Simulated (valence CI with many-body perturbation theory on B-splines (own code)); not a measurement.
## Forbidden lines of Mc33+

Calculated by valence CI with perturbative core correlation (CI+MBPT): four valence electrons over a frozen Dirac-Fock core [Xe] 4f14 5d10, a basis of 8 s, 8 p, 9 d, 9 f, 6 g, 3 h, 2 i functions for each j, with the one-electron correlation potential Σ1 (screened to all orders), the two-electron term Σ2, the three-electron term Σ3, Breit, model QED; selected single and double excitations, second order for the rest, scaled by the run's own slope (own B-spline code, finite nucleus).

The last digits are not significant, and no measured levels were compared; by estimate large intervals hold to a few tenths of a per cent, small ones and those within an open d or f shell to about a per cent. Core correlation moves these levels by up to 15000 cm⁻¹, and in measured spectra 5 to 20 % of such shifts remained as error; rates that hang on mixing are uncertain with them. The start configuration was taken from a lighter ion of the sequence.

Lines 1 to 50 of 120 in falling wavelength, among levels below 231250 cm⁻¹, chosen from the decays that carry over 1 % of a level's rate. Wavelengths and rates use the calculated energies. Electric multipoles are in the length gauge, E1 and E2 with the static RPA response of the core. S is in atomic units (e²a₀⁴ for E2 and M2, e²a₀⁶ for E3), for M1 in squared Bohr magnetons. Weak lines are less certain than strong ones. Lines between different terms over intervals too small for the method are left out, as are lines whose strength nearly cancels.

Levels are named by their leading jj configuration (3d3/2^4 stands for four electrons in 3d with j = 3/2), which in mixed levels can hold well under half, so a name can repeat and another be missing. Letters in brackets count levels of one name in rising energy.

```
λ vac (nm)                      Upper                      Lower  Type   A (s⁻¹)  S (a.u.)
      3354        (5f5/2^3 5f7/2) J=8        (5f5/2^3 5f7/2) J=7    M1  2.13e-01  5.08e+00
      2306        (5f5/2^3 5f7/2) J=7    (5f5/2^3 5f7/2) J=6 [a]    M1  1.21e+00  8.25e+00
     866.7    (5f5/2^3 5f7/2) J=5 [c]    (5f5/2^3 5f7/2) J=4 [c]    M1  1.49e+01  3.95e+00
     820.7    (5f5/2^3 5f7/2) J=3 [c]    (5f5/2^3 5f7/2) J=4 [c]    M1  2.40e+01  3.45e+00
     516.5  (5f5/2^2 5f7/2^2) J=5 [b]  (5f5/2^2 5f7/2^2) J=4 [a]    M1  1.12e+02  6.32e+00
     480.0    (5f5/2^3 5f7/2) J=6 [a]    (5f5/2^3 5f7/2) J=5 [a]    M1  1.98e+02  1.06e+01
     468.4              (5f5/2^4) J=2              (5f5/2^4) J=4    E2  8.85e-03  8.91e-02
     458.7    (5f5/2^3 5f7/2) J=2 [c]    (5f5/2^3 5f7/2) J=1 [b]    M1  1.81e+02  3.23e+00
     451.0    (5f5/2^3 5f7/2) J=5 [b]    (5f5/2^3 5f7/2) J=6 [a]    M1  2.72e+01  1.02e+00
     439.0  (5f5/2^2 5f7/2^2) J=8 [b]  (5f5/2^2 5f7/2^2) J=7 [a]    M1  9.81e+01  5.23e+00
     367.9    (5f5/2^3 5f7/2) J=4 [b]    (5f5/2^3 5f7/2) J=3 [b]    M1  1.88e+02  3.13e+00
     332.9    (5f5/2^3 5f7/2) J=5 [b]    (5f5/2^3 5f7/2) J=4 [a]    M1  1.75e+02  2.63e+00
     332.4    (5f5/2^3 5f7/2) J=5 [c]    (5f5/2^3 5f7/2) J=4 [b]    M1  1.99e+02  2.98e+00
     331.0    (5f5/2^3 5f7/2) J=4 [c]    (5f5/2^3 5f7/2) J=5 [b]    M1  9.18e+01  1.11e+00
     327.8    (5f5/2^3 5f7/2) J=4 [b]    (5f5/2^3 5f7/2) J=3 [a]    M1  2.83e+01  3.33e-01
     325.4    (5f5/2^3 5f7/2) J=3 [c]    (5f5/2^3 5f7/2) J=4 [b]    M1  2.07e+01  1.85e-01
     293.3    (5f5/2^3 5f7/2) J=6 [b]    (5f5/2^3 5f7/2) J=5 [b]    M1  5.96e+01  7.25e-01
     259.9  (5f5/2^2 5f7/2^2) J=6 [b]  (5f5/2^2 5f7/2^2) J=6 [a]    M1  1.53e+02  1.30e+00
     239.8    (5f5/2^3 5f7/2) J=4 [b]    (5f5/2^3 5f7/2) J=4 [a]    M1  3.02e+01  1.39e-01
     239.5    (5f5/2^3 5f7/2) J=5 [c]    (5f5/2^3 5f7/2) J=5 [b]    M1  6.46e+01  3.62e-01
     232.5    (5f5/2^3 5f7/2) J=5 [b]    (5f5/2^3 5f7/2) J=5 [a]    M1  1.30e+02  6.65e-01
     218.7    (5f5/2^3 5f7/2) J=4 [c]    (5f5/2^3 5f7/2) J=3 [b]    M1  1.16e+03  4.07e+00
     213.1              (5f5/2^4) J=0              (5f5/2^4) J=2    E2  2.01e+00  7.89e-02
     197.7  (5f5/2^2 5f7/2^2) J=4 [c]    (5f5/2^3 5f7/2) J=4 [c]    M1  6.80e+02  1.75e+00
     195.6    (5f5/2^3 5f7/2) J=2 [c]    (5f5/2^3 5f7/2) J=2 [b]    M1  3.57e+02  4.95e-01
     195.1    (5f5/2^3 5f7/2) J=3 [c]    (5f5/2^3 5f7/2) J=2 [b]    M1  1.02e+02  1.96e-01
     192.6    (5f5/2^3 5f7/2) J=6 [b]        (5f5/2^3 5f7/2) J=7    M1  1.08e+02  3.70e-01
     182.9    (5f5/2^3 5f7/2) J=4 [b]    (5f5/2^3 5f7/2) J=5 [a]    M1  4.28e+01  8.74e-02
     181.7  (5f5/2^2 5f7/2^2) J=0 [a]    (5f5/2^3 5f7/2) J=1 [b]    M1  7.37e+02  1.64e-01
     173.0    (5f5/2^3 5f7/2) J=2 [c]    (5f5/2^3 5f7/2) J=3 [b]    M1  3.63e+01  3.48e-02
     172.7    (5f5/2^3 5f7/2) J=3 [c]    (5f5/2^3 5f7/2) J=3 [b]    M1  3.07e+02  4.10e-01
     168.5  (5f5/2^2 5f7/2^2) J=5 [a]    (5f5/2^3 5f7/2) J=5 [b]    M1  2.15e+03  4.20e+00
     166.0    (5f5/2^3 5f7/2) J=4 [c]    (5f5/2^3 5f7/2) J=4 [a]    M1  3.32e+02  5.06e-01
     166.0    (5f5/2^3 5f7/2) J=2 [c]    (5f5/2^3 5f7/2) J=2 [a]    M1  2.11e+02  1.79e-01
     165.6    (5f5/2^3 5f7/2) J=3 [c]    (5f5/2^3 5f7/2) J=2 [a]    M1  4.14e+02  4.89e-01
     164.5  (5f5/2^2 5f7/2^2) J=4 [b]    (5f5/2^3 5f7/2) J=4 [b]    M1  8.69e+02  1.29e+00
     163.6    (5f5/2^3 5f7/2) J=2 [c]    (5f5/2^3 5f7/2) J=3 [a]    M1  1.39e+02  1.13e-01
     163.3    (5f5/2^3 5f7/2) J=3 [c]    (5f5/2^3 5f7/2) J=3 [a]    M1  2.30e+01  2.60e-02
     161.9  (5f5/2^2 5f7/2^2) J=6 [a]    (5f5/2^3 5f7/2) J=6 [a]    M1  1.93e+03  3.96e+00
     156.4    (5f5/2^3 5f7/2) J=5 [c]    (5f5/2^3 5f7/2) J=6 [a]    M1  6.62e+01  1.03e-01
     156.3    (5f5/2^3 5f7/2) J=1 [b]              (5f5/2^4) J=0    M1  6.91e+03  2.93e+00
     155.6    (5f5/2^3 5f7/2) J=1 [a]              (5f5/2^4) J=2    M1  5.36e+03  2.24e+00
     145.9  (5f5/2^2 5f7/2^2) J=7 [a]        (5f5/2^3 5f7/2) J=7    M1  4.42e+03  7.64e+00
     145.4    (5f5/2^3 5f7/2) J=5 [a]              (5f5/2^4) J=4    M1  1.20e+04  1.50e+01
     144.7  (5f5/2^2 5f7/2^2) J=4 [c]    (5f5/2^3 5f7/2) J=4 [b]    M1  4.13e+02  4.18e-01
     143.0  (5f5/2^2 5f7/2^2) J=3 [b]    (5f5/2^3 5f7/2) J=4 [b]    M1  2.12e+03  1.61e+00
     140.8  (5f5/2^2 5f7/2^2) J=3 [a]    (5f5/2^3 5f7/2) J=2 [b]    M1  9.75e+02  7.06e-01
     140.1  (5f5/2^2 5f7/2^2) J=8 [a]        (5f5/2^3 5f7/2) J=8    M1  7.07e+03  1.22e+01
     139.7    (5f5/2^3 5f7/2) J=3 [a]              (5f5/2^4) J=2    M1  5.16e+02  3.65e-01
     139.3    (5f5/2^3 5f7/2) J=5 [c]    (5f5/2^3 5f7/2) J=4 [a]    M1  2.86e+02  3.15e-01
```

Cost: the calculation behind this needed 7.1 min (wall time) on one thread of Intel Xeon at 2.3 GHz. The host was shared with other jobs, which can slow a run.
